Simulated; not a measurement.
Correlation energies from several functionals, in hartree. Species: Hg [Hg]; Mg+ [Ne] 3s1; K9+ [Ne]; Hg2+ [Xe] 4f14 5d10. All-electron calculation, non-relativistic Kohn-Sham, exchange-only LDA, spin-polarised, spherical densities, point nucleus. Program: a radial shooting solver on a logarithmic mesh with Libxc functionals. Every spin shell is full or empty, so the densities are truly spherical. Functionals are evaluated on that one density, not self-consistently.

| functional | Hg | Mg+ | K9+ | Hg2+ |
|---|---|---|---|---|
| PW92 | -8.3188 | -0.84045 | -0.98554 | -8.2402 |
| VWN5 | -8.3525 | -0.84473 | -0.99038 | -8.2739 |
| PZ | -8.3257 | -0.83730 | -0.98441 | -8.2466 |
| PBE | -4.8986 | -0.38090 | -0.41161 | -4.8535 |
| P86 | -5.5063 | -0.42653 | -0.50006 | -5.4447 |
| revTPSS | -4.9400 | -0.39276 | -0.42280 | -4.8897 |
| SCAN | -4.9435 | -0.37900 | -0.39948 | -4.8763 |
| r2SCAN | -4.9593 | -0.38204 | -0.40388 | -4.8895 |
| B95 | -6.0705 | -0.44068 | -0.53246 | -6.0246 |
| Tao-Mo | -4.7892 | -0.34305 | -0.37569 | -4.7460 |

Timing: 4 timed runs behind this took 0.13 to 0.44 s of wall time each, on one thread (processor not recorded).
